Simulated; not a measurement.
The gradient vanishes at this geometry of H4Sn (charge +1), reached from a start meant as [SnH4]+.

```xyz
5

Sn    -0.3826     0.5317     0.8069
H     -1.1164     1.3923    -0.4602
H      0.9379    -0.6051    -0.9795
H     -0.9318    -1.0222     1.2172
H      1.4929    -0.2966    -0.5845
```
Charge +1, spin multiplicity 2.

Question: Minimum or saddle, according to Hartree-Fock/def2-TZVP with def2 ECPs, unrestricted?

Answer: First-order saddle, 65i cm⁻¹. Vibrational wavenumbers (cm⁻¹): 65i, 362, 363, 448, 712, 732 (the lowest ones). The lowest imaginary mode moves mainly H3, H5. Stepping along it and relaxing lowers the energy by 0.03 kcal/mol: the bonds are kept (pieces H2Sn + H2); an H2 unit (H3–H5 0.75 Å) sits side-on at Sn1, and the point group is then C1 (minimum of the loosely bound pieces). An expanded tetrahedral start does not keep all four Sn–H bonds either: it relaxes to a C3v minimum with one H only loosely bound (pieces H3Sn + H), which lies 27.5 kcal/mol higher at this level. At the final point <S²> = 0.76. Spin–orbit coupling is left out, which matters for heavy atoms. At the end point: Which piece holds the charge and spin is not read from the run. At the end point: Distances between the pieces and their soft modes are only loosely converged.
